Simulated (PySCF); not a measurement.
Gd(III) with different ligands

Computed with PySCF 2.14.0, r2SCAN, def2-SVP on the ligands, density fitting, scalar-relativistic core potentials, no spin-orbit coupling, vacuum. The metal has lcecp-1-SVP with ECP53. Each complex is relaxed within the symmetry of a template of the same shape. Distances are means of the shortest metal–ligand contacts, charges and spins Mulliken's; removal energies are rigid, with the ligand's formal charge and no counterpoise, so too large; for an anion taken off a cation in vacuum most of it is the attraction of opposite charges, and multiply charged cations can part far more cheaply with an electron moved from ligand to metal. lcecp potentials hold a fixed number of 4f electrons in the core, out of states, spins and gaps. Ligands: NC cyanide bound by N.

```
 complex  point group  M–first ligand (Å)  charge on M (e)  removal of one first-named ligand (eV)  unstable modes (below −25 cm⁻¹)
 Gd(NC)3          D3h               2.232             1.40                                    8.86                        not given
Gd(NH2)3          D3h               2.236             1.05                                   10.10                        not given
```

What does the calculation give for Gd(BH4)3?

point group: C3h, M–first ligand (Å): 2.286, charge on M (e): 0.82, removal of one first-named ligand (eV): 8.33, unstable modes (below −25 cm⁻¹): not given.
```xyz
16

Gd    0.0000    0.0000    0.0000
B     2.4837    0.0130    0.0000
H     3.6872   -0.0116    0.0000
H     1.9771   -0.5722    0.9946
H     1.9771   -0.5722   -0.9946
H     2.0048    1.1661    0.0000
B    -1.2531    2.1444    0.0000
H    -1.8335    3.1990    0.0000
H    -0.4930    1.9984    0.9946
H    -0.4930    1.9984   -0.9946
H    -2.0123    1.1531    0.0000
B    -1.2306   -2.1574    0.0000
H    -1.8537   -3.1874    0.0000
H    -1.4842   -1.4261    0.9946
H    -1.4842   -1.4261   -0.9946
H     0.0075   -2.3193    0.0000
```

One start shape was tried for each, so a minimum needn't be the lowest isomer.

Timing: 9 timed runs behind this (inputs of 7 to 16 atoms) took 1.6 to 70 s of wall time each (median 24 s), on 2 to 4 threads of various AMD EPYC and Arm Neoverse processors. The hosts were shared, so the times are rough.
